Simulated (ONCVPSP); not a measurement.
## protactinium: one change to an ONCV potential, before and after

ONCVPSP 4.0.1 input, shortened (lines: element, Z, core and valence counts, functional; n l f; lmax; l rc ep ncon nbas qcut; lloc lpopt rc5 dvloc0; l nproj debl; icmod fcfact rcfact), revPBE, scalar-relativistic:

```
  Pa 91.00   13    6  -102130      upf
    1    0    2.00
    2    0    2.00
    2    1    6.00
    3    0    2.00
    3    1    6.00
    3    2   10.00
    4    0    2.00
    4    1    6.00
    4    2   10.00
    4    3   14.00
    5    0    2.00
    5    1    6.00
    5    2   10.00
    5    3    2.00
    6    0    2.00
    6    1    6.00
    6    2    1.00
    7    0    1.75
    7    1    0.25
    3
    0    2.40    0.00    4    7    5.10
    1    2.75    0.00    3    6    4.90
    2    4.00    0.00    4    9    4.20
    3    2.10    0.00    4    9    7.70
    4    1    1.40    3.00
    0    2    2.70
    1    2    0.90
    2    2    3.40
    3    1    1.50
    0    0.00    0.00
```

All-electron outer shells of the reference configuration (revPBE, scalar-relativistic, ld1.x):

| shell | level (eV) | outermost node (bohr) | outermost maximum (bohr) |
| --- | --- | --- | --- |
| 5p | -197.25 | 0.41 | 0.71 |
| 5d | -93.44 | 0.43 | 0.82 |
| 6s | -46.00 | 0.80 | 1.39 |
| 6p | -22.73 | 0.91 | 1.65 |
| 7s | -4.33 | 1.79 | 3.54 |
| 5f | -2.67 | 0.45 | 1.11 |
| 6d | -2.60 | 1.10 | 2.46 |
| 7p | -1.31 | 2.27 | 4.96 |

Change: s: qcut 5.2; p: qcut 5; d: qcut 4.3; f: qcut 7.8.

Cutoffs: the cutoffs (Ha) at which the residual kinetic energy of the hardest occupied pseudo-wave falls to 1 and 0.1 mHa per electron; they do not see the model core or the augmentation charge, which bear on the density cutoff. Errors are all-electron minus pseudo energies relative to the spin-unpolarised reference configuration.

**Question.** Predict the effect on cutoff, ghosts and configuration errors.

**Answer.** The potential gets neither clearly harder nor softer (25 Ha and 27 Ha → 25 Ha and 28 Ha); the f channel sets the loose cutoff, while the largest relative change is in p, which becomes harder; the errors of the 4 common tests hardly move; the range in which the d phases agree narrows (upper end 4.7 → 0.5); neither file shows a bound ghost.

```tsv
quantity	base	changed
cutoff, loose	25 Ha	25 Ha
cutoff, tight	27 Ha	28 Ha
loose cutoff by channel	s 9.2 Ha, p 4.5 Ha, d 4.5 Ha, f 25 Ha	s 9.4 Ha, p 5.3 Ha, d 4.6 Ha, f 25 Ha
bound ghosts	none	none
GHOST(+) flags under 300 eV	s at 47.0 eV, p at 85.6 eV	s at 47.7 eV, p at 86.5 eV
error for 5f2 6s2 6p6 6d1 7s2 7p0, meV [ΔE -0.75 eV]	+0.3	+0.4
error for 5f2 6s2 6p6 6d1 7s1 7p0, meV [ΔE 5.77 eV]	-3.5	-3.5
error for 5f2 6s2 6p6 6d1 7s0 7p0, meV [ΔE 17.46 eV]	-9.6	-8.9
error for 5f1 6s2 6p6 6d2 7s1 7p0, meV [ΔE 7.24 eV]	+149	+150
s: phases at 2.44 bohr within 0.05 rad from the reference energy up to (Ha; the scan ends near 5)	1.7	1.7
p: phases at 2.79 bohr within 0.05 rad from the reference energy up to (Ha; the scan ends near 5)	2.6	2.7
d: phases at 4.06 bohr within 0.05 rad from the reference energy up to (Ha; the scan ends near 5)	4.7	0.5
f: phases at 2.13 bohr within 0.05 rad from the reference energy up to (Ha; the scan ends near 5)	1.0	1.0
```

Of two timed runs behind this, the shorter took 6.3 s of wall time and the longer 6.9 s, on one thread (processor not recorded).
